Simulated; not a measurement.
Trial structure: TiI4 (intended: SMILES [I][Ti]([I])([I])[I]), every atom displaced at random, sigma 0.10 A.

```xyz
5

Ti     0.1059    -0.0050    -0.0094
I      2.1167    -0.5897    -1.6477
I      0.7110     0.6085     2.4615
I     -1.0383     2.0506    -0.7937
I     -1.8952    -2.0645    -0.0107
```
Charge 0, spin multiplicity 1.

Q: Describe the outcome of relaxing it with PBE0/def2-TZVP with def2 ECPs, restricted.

A: After 4 energy evaluations the energy has fallen by 14.2 kcal/mol and the intended bonds are there. The end point (Td): minimum.

Final geometry:
```xyz
5

Ti     0.0001    -0.0003     0.0000
I      1.9826    -0.6068    -1.4505
I      0.7860     0.4312     2.3661
I     -1.1065     2.0837    -0.9133
I     -1.6621    -1.9079    -0.0023
```

Bonds are judged by distance (1.2 times the sum of covalent radii, 1.32 for bridging hydrogen, 1.5 where pieces are held stiffly; atoms across a flat four-ring of two O, N, S or halogen bridges, and doubly bridged s-block atoms, are not joined).

The first relaxation and Hessian took about 9 core-minutes (a rough figure).
